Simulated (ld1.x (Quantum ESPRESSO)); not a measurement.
## Scattering properties, PAW potential for titanium (Ti)

Ti, PAW, made with ld1.x (Quantum ESPRESSO) 7.5 (BP86, fully relativistic). Core [Ne] 3s2, reference 3p6 3d2 4s1 4p0 (charge +1). Waves: 4s (bound): rcut 2.30, rcutus 2.90 bohr; 4s channel at -0.2 Ry: rcut 2.30, rcutus 2.90 bohr; 3p (bound): rcut 1.50, rcutus 1.95 bohr; 4p (bound, empty): rcut 1.50, rcutus 1.95 bohr; 3d (bound): rcut 2.20, rcutus 2.70 bohr; 3d channel at 1.3 Ry: rcut 2.20, rcutus 2.70 bohr. Local part: all-electron potential smoothed inside 2.35 bohr (lloc = -1). Core correction: Bessel-smoothed model core inside 1.10 bohr. Augmentation charge: PSQ, inside the norm-conserving radii.

Open shells are filled in proportion to 2j + 1 (rel_dist='average').

The phase is arctan(r·u′/u) with u = r·R(r), unwrapped; energies in Ry, scanned from -5 to 5 Ry. A pole is an energy at which the radial function vanishes at the test radius. The pseudo phase is shifted by a multiple of π to meet the all-electron one at the reference energy, and phase errors are pseudo minus all-electron; the curves can meet again beyond the range given. Levels narrower than the energy grid can be missing from the lists of poles.

Q: For each channel, where are the poles, and over which energies does the pseudopotential scatter like the atom?

A:

```csv
channel,radius (bohr),reference energy (Ry),"poles, all-electron","poles, pseudo",unbroken range about the reference energy with phases within 0.05 rad,phase error 1 Ry above the reference energy (rad)
s,3.17,-0.78,0.42,"0.42, 1.99",below 1.6,-0.000
p1/2,3.17,-0.50,"-3.42, 1.13","-3.42, 1.13",below 3.3,-0.000
p3/2,3.17,-0.50,"-3.37, 1.16","-3.37, 1.16",below 3.3,-0.000
d3/2,3.17,-0.85,"-0.73, 2.39","-0.73, 2.50",below 0.3,+0.036
d5/2,3.17,-0.85,"-0.73, 2.40","-0.72, 2.51",below 0.3,+0.036
```

The ghost test of this file was not conclusive.

Phases in the d3/2 channel:

```tsv
E (Ry)	all-electron	pseudo
-5.00	1.423	1.425
-4.48	1.413	1.416
-3.96	1.402	1.405
-3.44	1.387	1.391
-2.92	1.369	1.373
-2.40	1.342	1.347
-1.88	1.298	1.306
-1.36	1.198	1.209
-0.84	-1.183	-1.183
-0.32	-1.877	-1.860
0.20	-2.217	-2.178
0.72	-3.528	-3.479
1.24	-4.389	-4.389
1.76	-4.599	-4.595
2.28	-4.697	-4.686
2.80	-4.766	-4.744
3.32	-4.838	-4.794
3.84	-4.946	-4.853
4.36	-5.240	-4.961
4.88	-6.763	-5.547
```

Time and hardware: the run behind this needed 4.9 s (wall time) on one thread (processor not recorded).
